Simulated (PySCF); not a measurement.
Al(H)3(OMe2) (C2H9AlO), SMILES COC.[AlH3] (of its parts, which are bonded in the computed structure), neutral, multiplicity 1. Atoms are numbered in the order given.

```xyz
13

Al    -1.5450     0.0266     0.0000
H     -1.8757    -0.7118     1.3843
H     -1.8757    -0.7118    -1.3843
H     -1.6096     1.6335     0.0000
C      1.1595     0.0486    -1.1929
O      0.4415    -0.2261     0.0000
C      1.1595     0.0486     1.1929
H      1.4009     1.1222    -1.2603
H      0.5141    -0.2408    -2.0311
H      2.0853    -0.5470    -1.2113
H      2.0853    -0.5470     1.2113
H      1.4009     1.1222     1.2603
H      0.5141    -0.2408     2.0311
```
Charge 0, spin multiplicity 1.

The structure is a stationary point at PBE0-D3(BJ)/def2-SVP.

Two levels are set side by side: PBE/pcSseg-1 (PySCF) and B3LYP/pcSseg-1 (PySCF). GIAO shifts against H2O (¹⁷O), TMS (¹H), TMS (¹³C) at the same level; non-relativistic, no solvent, atoms listed together averaged. Differences are taken from unrounded values.

| quantity | B3LYP |
|---|---|
| δ(¹H) of H2, H3, H4 (ppm) | 4.35 |
| δ(¹³C) of C5, C7 (ppm) | 65.5 |
| δ(¹⁷O) of O6 (ppm) | 5.5 |

Task: What does PBE give, and how far is it from B3LYP? (An estimate is asked for; the answer gives what the named calculation found.)

Result: 
```json
[
 {"quantity": "δ(¹H) of H2, H3, H4 (ppm)", "PBE": "4.65", "PBE minus B3LYP": "0.30"},
 {"quantity": "δ(¹³C) of C5, C7 (ppm)", "PBE": "66.9", "PBE minus B3LYP": "1.4"},
 {"quantity": "δ(¹⁷O) of O6 (ppm)", "PBE": "12.0", "PBE minus B3LYP": "6.5"}
]
```

Rough cost on one machine, each run with all the roots and properties that it gave: B3LYP against PBE within a factor of 2.
